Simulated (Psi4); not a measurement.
The aim was a calculation of Cl3Fe (SMILES [Cl][Fe]([Cl])[Cl]), sextet, geometry from GFN2-xTB (such geometries of metal compounds can be far from the true shape) with MN15/pcseg-1 (Psi4 1.11).

Psi4 was given this input:
```
memory 2 GB

molecule {
0 6
Fe   -0.09061902   -0.36016981   -0.20402693
Cl    1.97242024   -0.04348847   -0.35061360
Cl   -0.67696321   -0.59021958    1.79126336
Cl   -1.15686324    1.18455599   -1.12860857
symmetry d2h
}

set {
  basis pcseg-1
  reference uks
}

energy('mn15')
print_variables()
```

It wrote (shortened):

```
Traceback (most recent call last):
  File "psi4", line 375, in <module>
  File "<string>", line 15, in <module>
  File "site-packages/psi4/driver/molutil.py", line 288, in geometry

RuntimeError:
Fatal Error: User specified point group (D2h) is not a subgroup of the highest detected point group (C1). If this is because the symmetry increased, try to start the calculation again from the last geometry, after checking any symmetry-dependent input, such as DOCC.
The most recent 5 function calls were:

psi::PsiException::PsiException(std::__cxx11::basic_string<char, std::char_traits<char>, std::allocator<char> >, char const*, int)
psi::Molecule::update_geometry()

Printing out the relevant lines from the Psithon --> Python processed input file:
    from psi4.driver.wrapper_database import database, db, DB_RGT, DB_RXN
    from psi4.driver.wrapper_autofrag import auto_fragments
    psi4_io = core.IOManager.shared_object()
    core.set_memory_bytes(2000000000)

--> geometry("""
    0 6
    Fe   -0.09061902   -0.36016981   -0.20402693
    Cl    1.97242024   -0.04348847   -0.35061360
    Cl   -0.67696321   -0.59021958    1.79126336
    Cl   -1.15686324    1.18455599   -1.12860857

!----------------------------------------------------------------------------------!
!                                                                                  !
! Fatal Error: User specified point group (D2h) is not a subgroup of the highest   !
!     detected point group (C1). If this is because the symmetry increased, try to !
!     start the calculation again from the last geometry, after checking any       !
!     symmetry-dependent input, such as DOCC.                                      !
! The most recent 5 function calls were:                                           !
! psi::PsiException::PsiException(std::__cxx11::basic_string<char,                 !
!     std::char_traits<char>, std::allocator<char> >, char const*, int)            !
! psi::Molecule::update_geometry()                                                 !
!                                                                                  !
!----------------------------------------------------------------------------------!
```

Problem. Find the mistake and give the fix.

Solution. A point group was forced that the molecule lacks. The program stops before any SCF cycle: `Fatal Error: User specified point group (D2h) is not a subgroup of the highest`. Mend: drop the line.
```diff
-symmetry d2h
 }
```
The mended run converges to -2644.15956 Eh.
